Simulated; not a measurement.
**A basis-limit estimate, worked out**

The pair of CO2 (SMILES O=C=O, atoms 1–3) and SiH3F (SMILES [SiH3]F, atoms 4–8), both closed shells, in one local arrangement (a lower one may exist), relaxed at PBE0-D4/def2-TZVP:

O1  (-0.582, -0.668, -1.875)
C2  (0.063, 0.155, -2.373)
O3  (0.702, 0.971, -2.884)
Si4  (-0.059, -0.121, 1.453)
F5  (0.685, 0.840, 0.404)
H6  (0.385, -1.511, 1.205)
H7  (-1.520, 0.016, 1.254)
H8  (0.327, 0.317, 2.815)
(Å)

Both fragments are computed in the basis of the whole pair.

Basis: def2-TZVPPD and def2-QZVPPD; cores frozen in the correlated methods.

Energies in eV:

| quantity | pair | first fragment | second fragment |
| --- | --- | --- | --- |
| Hartree–Fock, triple zeta (X = 3) | -15726.85357 | -5108.05482 | -10618.77028 |
| Hartree–Fock, quadruple zeta (X = 4) | -15727.44029 | -5108.26138 | -10619.15029 |
| MP2 correlation, X = 3 | -26.86841 | -16.33613 | -10.48919 |
| MP2 correlation, X = 4 | -28.93711 | -17.52231 | -11.36631 |
| CCSD(T) correlation, X = 3 | -28.29366 | -16.86944 | -11.37477 |

Task: Work out the interaction energy at the basis limit: extrapolate Hartree–Fock as E(X) = E∞ + A exp(−7.88 √X) and the MP2 correlation as E(X) = E∞ + B X^−2.97 (the exponents that Neese and Valeev fitted for def2-TZVPP and QZVPP, reused here for the diffuse sets), then add CCSD(T) − MP2 in triple zeta.

Result: Each step is linear, so take the differences first (pair − first fragment − second fragment): Hartree–Fock -0.02847 (X = 3) and -0.02862 (X = 4); MP2 correlation -0.04309 and -0.04849; CCSD(T) correlation -0.04945.
Two points give E∞ = E(4) + w [E(4) − E(3)], with w = 1/(exp(7.88 (2 − √3)) − 1) = 0.1377 for Hartree–Fock and w = 1/((4/3)^2.97 − 1) = 0.7407 for the correlation.
Hartree–Fock: -0.02862 + 0.1377 × (-0.00015) = -0.0286 eV.
MP2 correlation: -0.04849 + 0.7407 × (-0.00540) = -0.0525 eV.
CCSD(T) − MP2: -0.04945 − (-0.04309) = -0.0064 eV.
Sum: -0.0286 + (-0.0525) + (-0.0064) = -0.0875 eV, or -2.02 kcal/mol. Plain CCSD(T) in triple zeta gives -0.0779 eV, so the larger basis shifts the result by -0.0096 eV.

No T1 diagnostic of these runs exceeds 0.019.

For scale, one of the runs: CCSD(T)/def2-TZVPPD, 256 basis functions, launched by `dft run in.yaml --threads 4 --pin off --events-out ev --progress --plain --max-ram 9574MiB`. Hardware: 4 CPU threads of an AMD EPYC 9R45, shared host. Wall time 44 s; peak host memory 6 GiB.
